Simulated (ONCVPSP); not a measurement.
# Pseudopotential generation for aluminium: ONCV, Wu-Cohen, fully relativistic.

ONCVPSP 4.0.1 input, shortened (lines: element, Z, core and valence counts, functional; n l f; lmax; l rc ep ncon nbas qcut; lloc lpopt rc5 dvloc0; l nproj debl; icmod fcfact rcfact), Wu-Cohen, fully relativistic:

```
  Al 13.00    3    2  -118130      upf
    1    0    2.00
    2    0    2.00
    2    1    6.00
    3    0    2.00
    3    1    1.00
    2
    0    2.30    0.00    4    8    2.40
    1    2.75    0.00    4    7    2.80
    2    2.75    0.11    4    8    3.10
    4    2    1.60   -1.00
    0    2    2.90
    1    2    0.30
    2    1    2.30
    3    5.25    1.40
```

Open shells are filled in proportion to 2j + 1.

(1) Estimate the cutoffs (Ha) at which the residual kinetic energy of the hardest occupied pseudo-wave falls to 1 and 0.1 mHa per electron.

(2) What does a ghost test show?

(3) Which valence shell sets the plane-wave cutoff?

(4) Tests: 3s2 3p0; 3s1 3p0; 3s2 3p0.5; 3s1 3p2. Which has the largest error in its energy relative to the reference configuration, and how large is it?

## Answers

(1) 13 Ha and 31 Ha. The cutoffs count occupied waves only; projector 2 of the s channel, the hardest unoccupied one, needs 38 Ha at the loose tolerance.

(2) No bound ghost flagged; GHOST(+) flagged for s at 128.5 eV.

(3) 3s: 13 Ha for 1 mHa per electron, against 2 Ha for 3p.

(4) 3s1 3p0, with -50 meV (all-electron minus pseudo) on +24.93 eV.

Cost: the ONCVPSP run behind this took 7 s of wall time on one thread (processor not recorded).
